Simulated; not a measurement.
`CBN[SiH2]C` → `BN[SiH2]C` + `[CH2]` (triplet) at 600 K and 1 bar (formal loss of a carbene).

Calculated with an electronic-structure code (gas phase, PBE0-D4/def2-TZVP geometries, no zero-point term in ΔE). CCSD(T)/CBS is the MP2 limit (def2-TZVPP, def2-QZVPP) plus CCSD(T) − MP2 in def2-TZVPP, frozen cores. This one scheme is used for every species. Triplets are unrestricted, without spin–orbit coupling. One conformer a species, not always the lowest.

```json
{"species": "`CBN[SiH2]C`", "CCSD(T)/CBS energy (Eh)": "-450.78607", "H − E (kJ/mol)": "393.5", "S (J/(mol·K))": "481.6"}
{"species": "`BN[SiH2]C`", "CCSD(T)/CBS energy (Eh)": "-411.50828", "H − E (kJ/mol)": "304.7", "S (J/(mol·K))": "427.5"}
{"species": "`[CH2]` (triplet)", "CCSD(T)/CBS energy (Eh)": "-39.09499", "H − E (kJ/mol)": "66.5", "S (J/(mol·K))": "220.8"}
```

H − E and S are ideal-gas, rigid-rotor, harmonic terms from PBE0-D4/def2-TZVP, for one conformer and one mirror image of each species, with the whole ground term of open shells counted as degenerate. 1 Eh = 2625.50 kJ/mol, R = 8.31446 J/(mol·K).

Problem. By hand: ΔE, ΔH, ΔS and ΔG.

Solution. ΔE = (-411.50828) + (-39.09499) − (-450.78607) = 0.18280 Eh = 479.9 kJ/mol. Δ(H − E) = 304.7 + 66.5 − 393.5 = -22.3, so ΔH = 457.6 kJ/mol. ΔS = 427.5 + 220.8 − 481.6 = 166.7 J/(mol·K). ΔG = 457.6 − 600 × (166.7)/1000 = 357.6 kJ/mol.

Problem. By hand: the equilibrium constant, and the temperature at which ΔG would vanish if ΔH and ΔS stayed fixed.

Solution. log₁₀ K = −ΔG/(RT ln 10) = -31.1. ΔG = 0 at ΔH/ΔS = 2745 K, far beyond where these terms or the molecules hold.

The number of gas molecules changes by +1, which sets the sign of ΔS. A doubt of 5 kJ/mol in ΔE shifts log₁₀ K by 0.4 here. Other conformers and mirror images would add mixing entropy, several J/(mol·K) or more a flexible species. Modes under 60 cm⁻¹, often nearly free rotors, make the harmonic entropy too high. A triplet takes part, so the spin changes. These are equilibria of isolated gas molecules and say nothing of rates. Largest T1 diagnostic: 0.012 (customary marks: 0.02 for closed shells, 0.045 for open ones).

Wall times of runs on species here (3 to 15 atoms): PBE0-D4/def2-TZVPP single point (3 runs), 0.5 to 5 s each on 2 to 4 threads; CCSD(T)/def2-QZVPP single point (2 runs), 5.5 to 17 s each on 2 threads, plus one NVIDIA H100 GPU for one of the runs; MP2/def2-QZVPP single point, 33 s on 4 threads; PBE0-D4/def2-TZVP vibrational analysis (3 runs), 1.9 s to 3.8 min each on 2 to 4 threads. They ran on AMD EPYC 7R13 or Arm Neoverse V2 (where recorded). Some hosts and some GPUs were shared, so the times are rough. The program was a development build.
